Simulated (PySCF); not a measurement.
Q: What does the PBE0-D3(BJ)/def2-SVP structure of In(PMe2H)F3, `C[PH](C)->[In]([F])([F])[F]` look like in three dimensions?

A: 
```xyz
14
C2H7F3InP angstrom
In    -0.716    0.014   -2.119
P     -0.581   -0.055    0.480
C      0.477   -1.470    0.912
C      0.357    1.441    0.918
H     -1.662   -0.099    1.397
H     -0.068   -2.409    0.746
H      0.826   -1.416    1.953
H      1.324   -1.419    0.212
H      1.226    1.453    0.243
H     -0.259    2.331    0.722
H      0.677    1.434    1.969
F      1.256   -0.054   -1.790
F     -1.339    1.781   -2.690
F     -1.536   -1.576   -2.910
```

Any rigid rotation of these coordinates is as good. Atoms count from 1 in this order. The F–In distances run from 1.956 Å (In1–F14) to 2.000 Å (In1–F12), a spread of 0.044 Å. Of the pairs four or more bonds apart, H8···F12 is among the closest relative to their van der Waals radii: 2.42 Å, 91 % of the sum of Bondi's values. P2 (phosphorus bonded to 2 C, In and H) has angles from 104.2° to 127.4°. In1 (indium bonded to 3 F and P) has angles from 77.5° to 118.8°.

Bonds between heavy atoms (Å): In1–P2 2.604, In1–F12 2.000, In1–F13 1.958, In1–F14 1.956, P2–C3 1.819, P2–C4 1.819.

Level of theory: PBE0-D3(BJ)/def2-SVP geometry optimisation, gas phase, def2 core potentials past Kr in PySCF 2.14.0.

Point group: near Cs, missed by 0.34 Å at most; the miss may be what the optimiser left on a soft mode. PBE0-D3(BJ)/def2-SVP frequencies: not computed here.

The PBE0-D3(BJ)/def2-SVP geometry optimisation behind this (14 atoms in its input) needed 2.1 min of wall time on one thread of Arm Neoverse V1, with a peak memory of 0.59 GiB. The host was shared, so the time is rough.
